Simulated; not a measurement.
Reaction (cleavage of the Si–B bond): `C[SiH]1[SiH2]B1[SiH3]` + `C[SiH](O)O` → `C[SiH](O)O[SiH3]` + `C[SiH]1B[SiH2]1`

Calculated with an electronic-structure code (gas phase, PBE0-D4/def2-TZVP geometries, no zero-point term in ΔE). CBS: MP2 limit from def2 TZ/QZ plus the TZ coupled-cluster correction, frozen cores. DFT in def2-TZVPP. B3LYP here is the variant with VWN-RPA as its local correlation; programs differ in this. One conformer a species, not always the lowest.

| level | ΔE (kcal/mol) | difference from CCSD(T)/CBS |
| --- | --- | --- |
| PBE-D4 | -15.1 | 4.7 |
| r2SCAN-D4 | -19.0 | 0.8 |
| PBE0-D4 | -16.7 | 3.1 |
| B3LYP-D4 | -20.9 | -1.1 |
| ωB97X-V | -20.2 | -0.4 |
| ωB97M-V | -20.5 | -0.7 |
| B2PLYP | -21.1 | -1.3 |
| PBE | -15.5 | 4.3 |
| r2SCAN | -19.1 | 0.7 |
| PBE0 | -17.1 | 2.7 |
| B3LYP | -21.6 | -1.8 |
| HF/def2-TZVPP | -27.1 | -7.3 |
| MP2/def2-TZVPP | -19.1 | 0.7 |
| SCS-MP2/def2-TZVPP | -21.0 | -1.2 |
| CCSD/def2-TZVPP | -20.9 | -1.1 |
| CCSD(T)/def2-TZVPP | -19.6 | 0.2 |
| HF/def2-QZVPP | -27.7 | -7.9 |
| MP2/def2-QZVPP | -19.5 | 0.3 |
| SCS-MP2/def2-QZVPP | -21.3 | -1.5 |
| HF/CBS(def2) | -27.8 | -8.0 |
| MP2/CBS(def2) | -19.3 | 0.5 |
| CCSD/CBS(def2) | -21.1 | -1.3 |
| CCSD(T)/CBS | -19.8 | 0 |

Largest T1 diagnostic among the species: 0.013.

In def2-TZVPP, CCSD(T) changes the Hartree–Fock value by +7.5 kcal/mol (the triples alone add +1.2 kcal/mol) and MP2 changes it by +8.0 kcal/mol. From PBE to PBE0 (25 % exact exchange), in def2-TZVPP and without D4, ΔE moves by −1.5 kcal/mol.

CCSD(T)/CBS has its own doubt, a few kJ/mol and more with outer-core shells, so smaller differences from it don't rank the levels.

Wall-clock times of runs on species here (10 to 14 atoms): PBE-D4/def2-TZVPP single point (4 runs), 1.9 to 4.4 s each on 2 to 4 threads, plus one NVIDIA H100 GPU for one of the runs; CCSD(T)/def2-TZVPP single point (4 runs), 6.5 s to 12 min each on 2 to 4 threads, plus one NVIDIA H100 GPU for one of the runs. They ran on various AMD EPYC and Arm Neoverse processors (where recorded). Some hosts and some GPUs were shared, and the program was a development build.
